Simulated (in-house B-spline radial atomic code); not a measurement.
A run on an ion of nuclear charge 8 with 8.8 electrons that did not converge. Method: non-relativistic AM05, spin-polarised, spherical fractional occupations, point nucleus; computed with an all-electron radial atomic-structure program (B-spline basis).

Command:
```bash
python run_scf.py task.json out
```
Settings:
```
Z                8
configuration    [He] 2s2 2p4.8
hamiltonian      nr
method           am05
spin_polarised   True
```

First and last ten iterations of the last attempt (damped for 15 steps, keeping 80 % of the old Fock matrix, then DIIS):
```
 iter        energy (Eh)    residual
    1         -73.400135    1.33e-01
    2         -73.097758    2.00e-01
    3         -73.906526    1.29e-01
    4         -74.354635    7.94e-02
    5         -74.569153    4.34e-02
    6         -74.653067    2.12e-02
    7         -74.678447    9.41e-03
    8         -74.684282    4.00e-03
    9         -74.685431    2.54e-03
   10         -73.885020    6.54e-02
  111         -74.675705    1.07e-02
  112         -73.867956    6.57e-02
  113         -73.872240    6.53e-02
  114         -73.874083    6.53e-02
  115         -73.870931    6.54e-02
  116         -73.870948    6.54e-02
  117         -73.870893    6.53e-02
  118         -73.870920    6.53e-02
  119         -73.875327    6.52e-02
  120         -73.876783    6.51e-02
 not converged after 120 iterations
```

The smallest residual met was 1.8e-03; the threshold is about 1e-07. No energy from this run should be used. The likely cause: this method binds the added charge weakly or not at all at the basis-set limit, so charge moves back and forth between the atom and the box. Time taken, with all properties: 0.95 s on 1 thread of Arm Neoverse V1 (shared host).
